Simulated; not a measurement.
Reactions of C2H4ClGaO (`OC(Cl)=[CH][GaH2]`).

Program: an electronic-structure code. Geometries: PBE0-D4/def2-TZVP. ΔE: electronic, gas phase. CCSD(T)/CBS is the MP2 limit (def2-TZVPP, def2-QZVPP) plus CCSD(T) − MP2 in def2-TZVPP, frozen cores. This one scheme is used for every species. Double bonds are as drawn, so ΔE can hold a change between cis and trans. Functionals use def2-TZVPP. For Ga, Se outer-core shells are correlated without core-valence functions, which leaves a few kJ/mol of doubt a bond. Scalar relativity is left out up to krypton. One conformer a species, not always the lowest. Close contacts that the SMILES don't draw, and that count in the energies: Ga···O 2.21 Å in `OB[NH][GaH2]`.

```tsv
reaction	CCSD(T)/CBS(def2) (eV)
`O/C(Cl)=[CH]/[GaH2]` + `NBO` → `OB[NH][GaH2]` + `C=C(O)Cl`	-0.20
`O/C(Cl)=[CH]/[GaH2]` + `CO[SiH](C)N` → `C[SiH](N)[GaH2]` + `CO/C=C(\O)Cl`	2.16
`O/C(Cl)=[CH]/[GaH2]` + `N=CO` → `N=[C](O)[GaH2]` + `C=C(O)Cl`	0.35
`O/C(Cl)=[CH]/[GaH2]` + H₂Se → `[GaH2][SeH]` + `C=C(O)Cl`	?
`O/C(Cl)=[CH]/[GaH2]` + `[SiH3]N[SiH3]` → `[SiH3][N]([SiH3])[GaH2]` + `C=C(O)Cl`	-0.49
`O/C(Cl)=[CH]/[GaH2]` + CH₃OH → `C[O][GaH2]` + `C=C(O)Cl`	-0.47
`O/C(Cl)=[CH]/[GaH2]` + HCl → `[Cl][GaH2]` + `C=C(O)Cl`	?
```

(1) Fill in the missing values. (Best estimate.)

Largest T1 diagnostic: 0.015, for `C[O][GaH2]`.

Results:

(1) The program gave: `O/C(Cl)=[CH]/[GaH2]` + H₂Se → `[GaH2][SeH]` + `C=C(O)Cl`: -1.00 eV; `O/C(Cl)=[CH]/[GaH2]` + HCl → `[Cl][GaH2]` + `C=C(O)Cl`: -1.11 eV.

Wall-clock times of runs on species here (2 to 14 atoms): PBE0-D4/def2-TZVPP single point (17 runs), 0.2 to 4.9 s each on 2 to 4 threads, plus one NVIDIA H100 GPU for one of the runs; PBE0-D4/def2-TZVP vibrational analysis (15 runs), 1.5 s to 2.8 min each on 2 to 4 threads. They ran on various AMD EPYC, Arm Neoverse and Intel Xeon processors (where recorded). Some hosts and some GPUs were shared with other jobs. The program was a development build.
